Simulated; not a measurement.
Reactions of Ge₂H₇N (`[GeH3][NH][GeH3]`).

Calculated with an electronic-structure code (gas phase, PBE0-D4/def2-TZVP geometries, no zero-point term in ΔE). CCSD(T)/CBS adds triple-zeta CCSD(T) − MP2 to the extrapolated MP2 energy (def2 sets, frozen cores). This one scheme is used for every species, atoms too. No spin–orbit coupling; open shells (•) take unrestricted orbitals. Spin–orbit coupling would lower the free atoms: clearly for Ge. Elements past krypton have def2 core potentials. For Ge, Te outer-core shells are correlated without core-valence functions, so the limit isn't a true one: a few kJ/mol of doubt a bond, and 10 to 20 or more in all where bonds break to atoms. Scalar relativity is left out up to krypton. Each species was taken in one conformer, which may not be the lowest.

| reaction | CCSD/CBS(def2) (eV) | CCSD(T)/CBS(def2) (eV) |
| --- | --- | --- |
| `[GeH3][NH][GeH3]` + `O[SiH2]S` → `O[SiH2][S][GeH3]` + `[NH2][GeH3]` | -0.40 | -0.41 |
| `[GeH3][NH][GeH3]` + `C[CH2][Zn][CH3]` → `[CH3][Zn][CH2][CH2][GeH3]` + `[NH2][GeH3]` | 0.22 | 0.20 |
| `[GeH3][NH][GeH3]` + `CCN` → `CC[NH][GeH3]` + `[NH2][GeH3]` | 0.08 | 0.08 |
| `[GeH3][NH][GeH3]` + CH₃OH → `C[O][GeH3]` + `[NH2][GeH3]` | -0.13 | -0.13 |
| `[GeH3][NH][GeH3]` + `[SiH3][SiH2]S` → `[SiH3][SiH2][S][GeH3]` + `[NH2][GeH3]` | -0.45 | -0.46 |
| `[GeH3][NH][GeH3]` → 2 Ge• + 7 H• + N• | 28.64 | 28.98 |
| `[GeH3][NH][GeH3]` + `C[SiH2]O` → `C[SiH2][O][GeH3]` + `[NH2][GeH3]` | -0.31 | -0.30 |
| `[GeH3][NH][GeH3]` + `S[SiH2]Cl` → `Cl[SiH2][S][GeH3]` + `[NH2][GeH3]` | -0.41 | -0.42 |
| `[GeH3][NH][GeH3]` + `C[SiH2]N` → `C[SiH2][NH][GeH3]` + `[NH2][GeH3]` | -0.03 | -0.03 |
| `[GeH3][NH][GeH3]` + `OC[TeH]` → `OC[Te][GeH3]` + `[NH2][GeH3]` | -0.58 | -0.59 |

Largest T1 diagnostic: 0.013, for `C[CH2][Zn][CH3]`.

Wall-clock times of runs on species here (6 to 15 atoms): PBE0-D4/def2-TZVP relaxation (20 runs), 6 to 74 s each on 2 to 4 threads, plus one NVIDIA H100 GPU for 3 of the runs; PBE0-D4/def2-TZVP vibrational analysis (17 runs), 29 s to 3.3 min each on 2 to 4 threads, plus one NVIDIA H100 GPU for 3 of the runs. They ran on various AMD EPYC and Arm Neoverse processors (where recorded). Some hosts and some GPUs were shared, so the times are rough. The program was a development build.
